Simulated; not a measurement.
Results of a calculation; reference values are marked as such.
Bh+, 106 electrons, occupied as [Rn] 5f14 7s2 6d(up 4, down 0). Level of theory: scalar-relativistic Kohn-Sham, r2SCAN, spin-polarised, spherical densities, finite nucleus; meta-GGA in the generalised Kohn-Sham scheme; Fermi nuclear charge, rms radius 5.97 fm (estimated from 0.836 A^(1/3) + 0.57 fm) (a radial shooting solver on a logarithmic mesh with Libxc functionals).

Unscreened Slater integrals over Kohn-Sham orbitals (hartree). They are taken over the spin-up orbitals.

integral,value
"F0(6d,6d)",0.44947
"F2(6d,6d)",0.23722
"F4(6d,6d)",0.15753
"F0(6d,7s)",0.37981
"G2(6d,7s)",0.14176
"F0(6d,5f)",0.56645
"F2(6d,5f)",0.16339
"F4(6d,5f)",0.080853
"G1(6d,5f)",0.063731
"G3(6d,5f)",0.053758
"G5(6d,5f)",0.042305
"F0(6d,6p)",0.52492
"F2(6d,6p)",0.25003
"G1(6d,6p)",0.27584
"G3(6d,6p)",0.17271
"F0(7s,7s)",0.34266
"F0(7s,5f)",0.43688
"G3(7s,5f)",0.021118
"F0(7s,6p)",0.41509
"G1(7s,6p)",0.049215
"F0(5f,5f)",1.0885
"F2(5f,5f)",0.54909
"F4(5f,5f)",0.36326
"F6(5f,5f)",0.26876
"F0(5f,6p)",0.78646
"F2(5f,6p)",0.32171
"G2(5f,6p)",0.17157
"G4(5f,6p)",0.13267
"F0(6p,6p)",0.67301
"F2(6p,6p)",0.36820

Derived for the open shells (J is the average intra-shell exchange parameter used in DFT+U). 6d: Racah B = F2/49 - 5 F4/441 = 0.003055 hartree, C = 35 F4/441 = 0.01250 hartree, C/B = 4.09, F4/F2 = 0.664, J = (F2 + F4)/14 = 0.02820 hartree.

Cost: the run behind this took 0.35 s of wall time on one thread of Arm Neoverse V2. The host was shared with other jobs.
